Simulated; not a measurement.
CH9N3Si, SMILES `C[Si](N)(N)N`. Total charge 0; spin multiplicity 1.

```xyz
14

C    -1.0985    1.2618    0.2524
Si    0.0990   -0.1414   -0.0457
N     1.5413    0.6054   -0.6178
N     0.0803   -1.0711    1.4036
N    -0.2505   -1.3007   -1.2594
H    -2.0809    0.8787    0.5373
H    -0.7564    1.9241    1.0542
H    -1.2173    1.8681   -0.6485
H     1.8259    1.4999   -0.2539
H     2.3416    0.0427   -0.8584
H    -0.0141   -0.6145    2.2959
H     0.6484   -1.8995    1.4807
H    -0.9654   -1.9922   -1.1087
H    -0.1535   -1.0614   -2.2316
```

(1) What are the harmonic wavenumbers in cm⁻¹ at PBE0-D4/def2-TZVP (finite differences of forces, unscaled)? (An estimate is asked.)

(2) Is this a minimum?

(3) Give the ideal-gas thermochemistry at 298.15 K and 1 bar (rigid rotor, harmonic oscillator; point group Cs, symmetry number 1).

(4) And at 400, 500, 600, 800 and 1000 K?

## Answers

(1) The calculation gave: 130, 184, 195, 265, 276, 282, 307, 344, 360, 408, 438, 442, 660, 728, 731, 798, 806, 837, 857, 935, 944, 1275, 1453, 1454, 1571, 1580, 1582, 3045, 3122, 3140, 3603, 3604, 3617, 3699, 3699, 3716.

(2) Yes, all 36 modes are real.

(3) Zero-point energy 305.6 kJ/mol; H(298) − E = 331.0 kJ/mol; entropy 361.1 J/(mol·K), of which translation 165.1, rotation 110.7, vibration 85.3; G(298) − E = 223.4 kJ/mol.

(4) 
```
T (K)  H − E (kJ/mol)  S (J/mol/K)  G − E (kJ/mol)
  400           346.9        406.8           184.2
  500           364.9        446.7           141.5
  600           384.5        482.5            95.0
  800           427.8        544.6            -7.9
 1000           475.2        597.4          -122.2
```

Wall-clock times of runs on this molecule (14 atoms): PBE0-D4/def2-TZVP relaxation, 28 s; PBE0-D4/def2-TZVP vibrational analysis, 2.9 min. They ran on 4 threads of Intel Xeon at 2.8 GHz. The hosts were shared, so the times are rough. The program was a development build.
